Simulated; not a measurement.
Series N+XY, Y = methyl, computed as singlets and as triplets. All species are isolated molecules in the gas phase. One relaxed conformer stands for each flexible species; it need not be the lowest. Strings in code marks are SMILES.

Quantity: adiabatic spin-state energy, in eV. The DFT solution of `C#C[N+]C` and `C[N+]C#N` is unstable or spin-contaminated; the geometry comes from it.

A: `C[N+]C=O`: multiplicity 3 minus multiplicity 1
B: `C[N+]S`: multiplicity 3 minus multiplicity 1
C: `C#C[N+]C`: multiplicity 3 minus multiplicity 1
D: `C[N+]C`: multiplicity 3 minus multiplicity 1
E: `C=C[N+]C`: multiplicity 3 minus multiplicity 1
F: `C[N+]C#N`: multiplicity 3 minus multiplicity 1

Task: Order them by adiabatic spin-state energy (lowest first) at the level BLYP/cc-pVTZ // B3LYP-D3(BJ)/def2-TZVP.

Result: F (-0.64 eV), C (-0.61 eV), A (-0.066 eV), D (0.023 eV), E (0.341 eV), B (1.01 eV)
